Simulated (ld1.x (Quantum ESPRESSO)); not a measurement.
The numbers below are computed, except where a source is named.
# Pseudopotentials across the periodic table

Generated with ld1.x 7.5 (TM, RRKJ, ultrasoft, PAW), atompaw 4.2 or ONCVPSP 4.0.1. The cutoff is in Ry: for ld1.x and atompaw files where the sum of valence levels is converged to 10 mRy in a Bessel basis, for ONCV files where the hardest occupied wave has 1 mHa per electron of residual kinetic energy. The error is the largest all-electron minus pseudo excitation energy over each file’s own four to seven test configurations (ionisations up to +4, promotions, holes and added fractions of an electron), all of which were solved. The labels leave out finer settings (local radius, basis sizes, second energies), which also bear on the numbers. Spin-polarised tests are not counted. The rows are a selection from randomly drawn settings: files with unsolved tests, undetermined cutoffs or missed reference levels are left out.

A true bound ghost makes a file unfit for plane-wave use even where its test errors are small: the radial tests pick states by their node count and pass the ghost by.

| element | potential | cutoff (Ry) | largest error (meV) | bound ghosts |
| --- | --- | --- | --- | --- |
| Pd | TM, LDA (PZ), non-relativistic, rc 0.90/1.15/1.65 (spd), local s, core correction yes, reference 4s2 4p6 4d9 5s0 5p0 | 140 | +43 | none |
| Te | TM, LDA (PZ), scalar-relativistic, rc 1.75/2.10 (sp), local s, core correction no, reference 5s1.5 5p4.5 | 30 | +74 | none |
| I | PAW, LDA (PZ), scalar-relativistic, rc 1.90/2.05 (sp), local smoothed, core correction yes, reference 5s2 5p5 | 10 | -285 | none |
| Ba | TM semilocal, LDA (PZ), scalar-relativistic, rc 3.95/4.20/4.20 (spd), local s, core correction no, reference 5d0 6s2 6p0 | 6 | +278 | none |
| Lu | RRKJ, LDA (PZ), scalar-relativistic, rc 3.10/3.80/2.55 (spd), local p, core correction no, reference 5d1 6s1 6p0 | 18 | +71 | none |
| Au | TM, PBE, fully relativistic, rc 1.65/2.45/2.05 (spd), local s, core correction no, reference 5d10 6s0.5 6p0.5 | 45 | -500 | none |
| Au | ultrasoft, PBEsol, fully relativistic, rc 2.05/2.75/1.85/2.80 (spdf), local smoothed, core correction yes, reference 5d10 6s0.5 6p0 | 35 | -761 | s |
| Ra | TM, PBEsol, scalar-relativistic, rc 4.20/4.00/4.20 (spd), local p, core correction no, reference 6d0 7s2 7p0 | 6 | +256 | s |

(1) Fill in the row for Cu: TM, Wu–Cohen, scalar-relativistic, rc 1.00/1.05/0.80 (spd), local smoothed, core correction yes, reference 3s2 3p6 3d8 4s0 4p0.

(2) Fill in the row for Pd: TM, PBEsol, scalar-relativistic, rc 0.95/1.05/1.25 (spd), local p, core correction yes, reference 4s2 4p6 4d10 5s0.

## Answers

(1) cutoff 300 Ry, largest error +231 meV, bound ghosts: none.

(2) cutoff 160 Ry, largest error +56 meV, bound ghosts: none.

Time and hardware: 10 timed runs behind this needed 1.4 to 5 s of wall time each (median 2.3 s), on one thread (processor not recorded).
